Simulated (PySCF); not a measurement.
What settings do to a single point of Dy(CN)3

The sound run of Dy(CN)3 (singlet in the valence; each metal's 4f electrons, 9 of them, lie in its core potential, out of spins and levels) uses PySCF 2.14.0, RKS TPSS, Dy lcecp-1-SVP with ECP55, C def2-SVP, N def2-SVP; non-relativistic Hamiltonian with scalar-relativistic core potentials where named; density fitting; no spin-orbit coupling, grid (50, 194), threshold 1e-8 Eh and 55 cycles, at the relaxed geometry:

```xyz
7

Dy    0.0000    0.0000    0.0000
C     2.3556    0.0000    0.0000
N     3.5333    0.0000    0.0000
C    -1.1778    2.0400    0.0000
N    -1.7667    3.0599    0.0000
C    -1.1778   -2.0400    0.0000
N    -1.7666   -3.0600    0.0000
```

There Dy1 has a Mulliken charge of 1.37 e and the dipole about the centre of mass is 0.00 D. Each run below changes one thing and starts from free metal ions and neutral atoms unless it says otherwise; with 55 cycles, smearing, a level shift and second-order steps follow where DIIS fails, and their cycles count. Energy shifts count from the sound run. On f atoms grids over 110 angular points are at least (60, 302).

```csv
change,outcome,cycles,energy shift (eV),largest force component (eV/Å),charge on Dy1 (e),dipole about the centre of mass (D)
start from a density of up to 30 smeared cycles (not counted),converged,9,0.0000,0.01,1.37,0.00
"grid (30, 86)",converged,10,-0.0771,0.14,1.37,0.00
threshold 0.001,converged,6,0.0006,0.01,1.38,0.00
"charge changed by +1, spin kept, limit 57 cycles",refused,–,–,–,–,–
```

**Question.** How does the run with this change end: C4 put 1.1 Å from Dy1, limit 66 cycles?

**Answer.** outcome not converged, cycles 66.

Forces carry noise of the integration grid, about 0.01 to 0.03 eV/Å.

No frequency check is given that shows the relaxed geometry to be a minimum. An lcecp potential fixes the number of 4f electrons, so in runs with it no electron can move into or out of that shell.

Cost: 6 of the runs behind this (PySCF; inputs of 7 atoms; 1 unconverged or failed) lasted 4.4 to 31 s of wall time each (median 15 s), on 2 threads of Arm Neoverse V2. The hosts were shared with other jobs.
